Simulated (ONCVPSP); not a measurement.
Plane-wave convergence, ONCV potential for bromine (Br)

```json
{"Element": "bromine (Br)", "Generator": "ONCVPSP 4.0.1", "Type": "optimised norm-conserving Vanderbilt (ONCV)", "Functional": "LDA (Perdew-Wang 92)", "Relativity": "scalar-relativistic", "Frozen core": "[Ar] 3d10", "Valence charge": "7", "Reference configuration": "4s2 4p5", "Partial waves": "4s: rc 1.25 bohr, ncon 5, nbas 8, qcut 5 1/bohr, local; 4p: rc 1.45 bohr, ncon 4, nbas 8, qcut 6.6 1/bohr, 2 projectors, debl 2.2 Ha; d scattering state at 0.39 Ha: rc 1.25 bohr, ncon 4, nbas 7, qcut 7.6 1/bohr, 3 projectors, debl 2.2 Ha", "Local potential": "the s channel", "Core correction": "Teter function, parameters optimised by the program"}
```

Question: For each optimised wave give the share of its norm inside rc, the residual kinetic energy above qcut (Ha) and the cutoffs (Ha) for errors of 10, 1, 0.1 and 0.01 mHa per electron.

Answer:

| wave | norm inside rc | residual KE | 10 mHa | 1 mHa | 0.1 mHa | 0.01 mHa |
| --- | --- | --- | --- | --- | --- | --- |
| 4s | 0.250 | 1.7e-02 | 38.3 | 95.4 | 111.3 | 126.0 |
| 4p | 0.228 | 1.3e-05 | 5.5 | 13.3 | 17.2 | 37.2 |
| p projector 2 | 0.190 | 2.7e-03 | 10.9 | 66.4 | 123.8 | 144.3 |
| d projector 1 | 0.047 | 1.6e-02 | 33.9 | 101.5 | 121.0 | 195.8 |
| d projector 2 | 0.125 | 6.0e-02 | 118.5 | 148.8 | 195.0 | not reached |
| d projector 3 | 0.104 | 1.8e-01 | 162.8 | 196.8 | 252.4 | 377.1 |

The occupied waves need 95 Ha and 111 Ha for 1 and 0.1 mHa. Note: ghosts flagged at negative energy: d at -512.1 eV, d at -64.1 eV; no localised positive-energy state flagged. A true bound ghost makes a file unfit for plane-wave use.

The ONCVPSP run behind this needed 6.9 s of wall time on one thread (processor not recorded). Command: `oncvpsp.x < Br.dat > Br.out`.
